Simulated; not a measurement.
The numbers below are computed, except where a source is named.
All-electron atom: the nobelium ion No2+ in [Rn] 5f14. Level of theory: scalar-relativistic Kohn-Sham, HCTH/407, spin-polarised, spherical densities, finite nucleus; Fermi nuclear charge, rms radius 5.9 fm (estimated from 0.836 A^(1/3) + 0.57 fm) (a radial shooting solver on a logarithmic mesh with Libxc functionals).

Normalised radial functions P(r) = r R(r), r in bohr:

| r | 5f |
|---|---|
| 0.00158 | 0.0000 |
| 0.002125 | 0.0000 |
| 0.002834 | 0.0000 |
| 0.00381 | 0.0000 |
| 0.005123 | 0.0000 |
| 0.006832 | 0.0001 |
| 0.009186 | 0.0002 |
| 0.01225 | 0.0006 |
| 0.01647 | 0.0016 |
| 0.02197 | 0.0042 |
| 0.02954 | 0.0110 |
| 0.03971 | 0.0277 |
| 0.05297 | 0.0634 |
| 0.07121 | 0.1357 |
| 0.09498 | 0.2541 |
| 0.1277 | 0.4156 |
| 0.1703 | 0.5482 |
| 0.229 | 0.5310 |
| 0.3079 | 0.2397 |
| 0.4106 | -0.2764 |
| 0.5521 | -0.8093 |
| 0.7363 | -1.0586 |
| 0.99 | -0.9714 |
| 1.32 | -0.7056 |
| 1.775 | -0.4211 |
| 2.387 | -0.2086 |
| 3.183 | -0.0885 |
| 4.28 | -0.0271 |

5f: eigenvalue -21.651 eV, 1 radial node at r = 0.356 bohr, <r> = 1.04 bohr, 90 % of the charge inside 1.67 bohr.

Timing: the calculation behind this took 0.38 s (wall time) on one thread (processor not recorded).
